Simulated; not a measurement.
The numbers below are computed, except where a source is named.
Ionisation of the rutherfordium ion Rf2+, [Rn] 5f14 7s2, to Rf3+, [Rn] 5f14 7s1, under several functionals. Scalar-relativistic Kohn-Sham, spin-polarised, spherical densities, finite nucleus; open shells are filled with parallel spins first (spin-orbit coupling, left out, can overturn this in heavy ions); a radial shooting solver on a logarithmic mesh with Libxc functionals.

| functional | E(Rf2+) (hartree) | Exc (hartree) | IE (eV) | -e(HOMO) (eV) | <r> HOMO (bohr) | IE error (eV) |
|---|---|---|---|---|---|---|
| LDA (Slater exchange, Perdew-Wang correlation) | -38441.9382 | -574.0057 | 24.254 | 20.663 | 2.811 | +0.414 |
| BLYP | -38461.6470 | -593.4312 | 24.000 | 20.310 | 2.831 | +0.160 |
| PW91 | -38462.8997 | -594.7130 | 23.939 | 20.383 | 2.826 | +0.099 |
| B86b exchange with PBE correlation | -38462.3558 | -594.1757 | 23.883 | 20.342 | 2.827 | +0.043 |

NIST Atomic Spectra Database: 23.84 eV (theoretical). Closest: B86b exchange with PBE correlation. The Delta-SCF values span 0.37 eV, the total energies 20.96 hartree. The highest occupied level is 7s.

Run times: 8 timed runs behind this took 0.38 to 0.47 s of wall time each (median 0.4 s), on one thread (processor not recorded).
